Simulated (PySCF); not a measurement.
C7H13FSi.
Numbering: `[CH3:1]/[C:2](=[C:3](/[SiH3:4])[CH2:5][F:6])[CH:7]1[CH2:8][CH2:9]1`

Structure used (GFN2-xTB), in Å, numbered top down from 1:
```xyz
22
C7H13FSi angstrom
C      0.426   -1.792   -0.095
C      0.057   -0.335    0.005
C     -1.224    0.044    0.123
Si    -1.908    1.808    0.149
C     -2.293   -1.008    0.211
F     -3.471   -0.480    0.691
C      1.155    0.652   -0.003
C      2.327    0.545   -0.948
C      2.533    0.327    0.515
H      1.453   -1.925   -0.420
H      0.313   -2.277    0.876
H     -0.223   -2.306   -0.802
H     -1.023    2.723   -0.580
H     -3.196    1.819   -0.538
H     -2.048    2.249    1.538
H     -2.529   -1.434   -0.773
H     -2.025   -1.817    0.901
H      0.818    1.659    0.202
H      2.695    1.456   -1.392
H      2.376   -0.305   -1.611
H      3.041    1.091    1.083
H      2.735   -0.672    0.868
```

NICS is the negative of the GIAO shielding at a point without a nucleus: at the ring centre (0) and 1 Å above and below it (1); zz is the component along the ring normal. Level: GIAO PBE0/pcSseg-1 (PySCF, non-relativistic, gas phase) on the GFN2-xTB geometry, one conformer.

Ring bond lengths (Å), with Mayer bond orders in brackets: C7–C8 1.509 (0.93), C8–C9 1.493 (0.97), C9–C7 1.507 (0.94).

Question: What do the NICS probes read (ppm)?

Answer: 
| ring | type | NICS(0) | NICS(1), two faces | NICS(1)zz, two faces | rms pucker (Å) | centre to ring atoms, mean (Å) |
| --- | --- | --- | --- | --- | --- | --- |
| C7–C8–C9 | 3-membered carbocycle; formal bonds all single | -43.3 | -8.3 / -8.7 | -23.2 / -25.7 | 0.00 | 0.87 |

Question: What do they say, and how far can they be read as aromaticity?

Answer: 
- C7–C8–C9: mean NICS(1)zz -24.4 ppm, shielded. C7, C8, C9 have four or more neighbours; no verdict on aromaticity is drawn. NICS(0) lies 35 ppm below the mean NICS(1).

Question: What field does 1 T along the ring normal induce along that normal at the second NICS(1) probe listed for ring C7–C8–C9, 1 Å off the ring?

Answer: NICSzz × B0 = -25.7 ppm × 1 T = -26 μT, against the applied field.

The run took 1.8 min (with the writing of density and orbital grids) on one thread, Arm Neoverse N1 (aarch64), shared host, and the process peaked at 0.99 GiB of memory. This is the whole shielding run at PBE0/pcSseg-1, SCF included.
